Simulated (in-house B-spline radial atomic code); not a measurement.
Radial electron density of Np II (Np+), [Kr] (4d3/2)4 (4d5/2)5 4f14 5s2 5p6 5d10 5f4 6s2 6p6 6d1 7s2. All numbers are computed (Dirac-Kohn-Sham B3LYP, spherical fractional occupations; Fermi nucleus of rms radius 5.74355 fm) with an all-electron radial atomic-structure program (B-spline basis), not measured.

Caution: exact exchange at fractional occupations of open shells leaves self-interaction of up to several eV.

Columns: r (bohr), 4πr²n(r) (electrons per bohr), bar.

```
0.000272    3.885 #
0.000343    5.491 #
0.000433    7.708 ##
0.000546    10.71 ###
 0.00069    14.82 ####
0.000871    20.27 #####
  0.0011    27.47 #######
 0.00139     36.8 #########
 0.00175    48.35 ############
 0.00221    62.59 ###############
 0.00279    79.18 ####################
 0.00353    97.54 ########################
 0.00445    115.7 #############################
 0.00562    131.6 #################################
 0.00709    142.1 ###################################
 0.00896    145.1 ####################################
  0.0113    140.3 ###################################
  0.0143    131.5 #################################
   0.018    127.1 ###############################
  0.0228    135.2 #################################
  0.0287    155.8 ######################################
  0.0363    176.5 ############################################
  0.0458      178 ############################################
  0.0578    158.8 #######################################
   0.073      145 ####################################
  0.0921    159.1 #######################################
   0.116    175.4 ###########################################
   0.147    151.8 ######################################
   0.185    114.3 ############################
   0.234    114.8 ############################
   0.295    124.8 ###############################
   0.373    93.56 #######################
   0.471    54.14 #############
   0.595     42.3 ##########
   0.751    36.69 #########
   0.948    24.59 ######
     1.2    15.51 ####
    1.51    10.53 ###
    1.91    6.102 ##
    2.41    3.025 #
    3.04    1.599 
    3.84   0.8563 
    4.84   0.3422 
    6.12  0.07973 
    7.72  0.00959 
    9.75 0.0005044 
    12.3 1.006e-05
```

On this grid the curve has 4 maxima, near 0.00896, 0.0458, 0.116, 0.295 bohr.

The 6d5/2 radial function P(r) = rR(r), positive near the nucleus, with its small component Q(r) (sign convention: Q ≈ (P' + κP/r)/2c):

```csv
r (bohr),P,Q
0.00709,0.001135,-0.0001284
0.0113,0.0039,-0.0004391
0.018,0.01242,-0.001391
0.0287,0.03517,-0.003935
0.0458,0.08204,-0.009293
0.073,0.136,-0.01639
0.116,0.106,-0.01754
0.185,-0.08713,-0.004398
0.295,-0.1874,0.009713
0.471,0.121,0.003809
0.751,0.2884,-0.006096
1.2,-0.1918,-0.002303
1.91,-0.6405,0.002909
3.04,-0.5612,0.002744
4.84,-0.2362,0.001019
7.72,-0.03883,0.0001503
12.3,-0.001537,5.448e-06
```

Run time: the calculation behind this took 2.3 s of wall time on one thread (processor not recorded).
